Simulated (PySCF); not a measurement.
# Substituent effects on heavy-element NMR

GIAO PBE0/pcJ-1 with dyall-v2z on the heavy atoms, X2C, PBE0-D3(BJ)/def2-SVP geometries, gas phase, PySCF. M is the heaviest atom of each compound, L the lightest kind of atom bonded to it; the spin change is spin–orbit less spin-free X2C; one conformer each, equivalent atoms averaged; a dash stands where the basis or a missing run makes a value unusable.

Known, with spin–orbit coupling:
```csv
compound,M,"σ(M), ppm","δ(M), ppm (reference)",L,"σ(L), ppm","spin change at L, ppm","size of Vzz(M), au","ρ(M) less the first compound's, bohr⁻³"
PAsAsSb tetrahedron,Sb,5917,-2440 (SbMe3),P,788.6,+37.9,1.24,–
```

Fill in the table for: PAsSbSb tetrahedron.

Answers


```json
{"compound": "PAsSbSb tetrahedron", "M": "Sb", "σ(M), ppm": "5782", "δ(M), ppm (reference)": "-2305 (SbMe3)", "L": "P", "σ(L), ppm": "787.0", "spin change at L, ppm": "+49.3", "size of Vzz(M), au": "1.09", "ρ(M) less the first compound's, bohr⁻³": "0.0"}
```

The spin change at P runs from +37.9 ppm in PAsAsSb tetrahedron, where it bears two As one Sb, to +49.3 ppm in PAsSbSb tetrahedron, where it bears one As two Sb.

Run times: 4 timed runs behind this (inputs of 4 atoms) took 96 s to 8.4 min of wall time each, on one thread of Intel Xeon Platinum 8488C. The hosts were shared with other jobs.
